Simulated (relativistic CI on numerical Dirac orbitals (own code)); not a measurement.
**Rf⁹⁶⁺: what numerical and physical settings do to a radial Dirac CI calculation**

Reference input:

```
atom Rf  Z=104  charge=96  electrons=8
nucleus A=267  rms_radius_fm=5.9532
hamiltonian dirac-coulomb  breit=on  qed=on  c_scale=1
orbitals kli  potential=per-configuration
slater_scale 1
correlation none
mixing on
grid step=0.0125 r_max=2
scf mixing=0.4 start=green max_iterations=150 tolerance=2e-08 node_fill=0.05
configurations
  [He] 2s2 2p4
  [He] 2s 2p5
  [He] 2p6
end
```

Computed lowest total energy -21875.33449 Ha, first excitation 845613.8 cm⁻¹, 21 SCF steps. Runs with settings changed; * marks those that are bad on purpose:

| Changed | Outcome | Lowest level | ΔE (Ha) | First excitation (cm⁻¹) | SCF steps | Message |
| --- | --- | --- | --- | --- | --- | --- |
| Breit term off | converged | 2s2 2p4 3P_2 | -36.8 | 631639.4 | 21 |  |
| grid step 0.008 | converged | 2s2 2p4 3P_2 | -8.97e-05 | 845613.8 | 21 |  |
| start potential thomas-fermi, Slater scale 0.5, end of the grid at 6.0 bohr | converged | 2s2 2p4 3P_2 | 0.154 | 533725.0 | 21 |  |
| iteration limit 1 * | not converged |  |  |  | 1 | SCF of 1s2 2s2 2p4 did not converge |
| Slater scale 0 * | converged | 2s2 2p4 3P_2 | 0.307 | 216170.9 | 21 |  |
